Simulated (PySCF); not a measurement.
B(Me)3 (C₃H₉B), SMILES CB(C)C. Heavy atoms are numbered as in [B:1]([CH3:2])([CH3:6])[CH3:10]. Hydrogens are named by the atom that carries them.

Geometry optimised at PBE0-D3(BJ)/def2-SVP. The isomer is the one that the SMILES or the coordinates give; other isomers of the formula were not compared.

Level of theory: PBE/def2-TZVP in PySCF.

ESP charges are fitted to the potential on shells at 1.4 to 2.0 van der Waals radii. Atomic charges (e), one atom of each kind:

| atom | IAO | Löwdin | ESP fit | meta-Löwdin |
|---|---|---|---|---|
| B1 | 0.33 | -0.56 | 0.91 | 0.24 |
| C2 (CH3) | -0.58 | -0.26 | -0.85 | -0.46 |
| H on C2 | 0.15 | 0.14 | 0.18 | 0.12 |

Computed Mayer and Wiberg (Löwdin basis) orders of the bonds:
| bond | Mayer | Wiberg |
|---|---|---|
| B1–C2 | 1.06 | 1.32 |
| B1–C6 | 1.07 | 1.32 |
| B1–C10 | 1.07 | 1.32 |
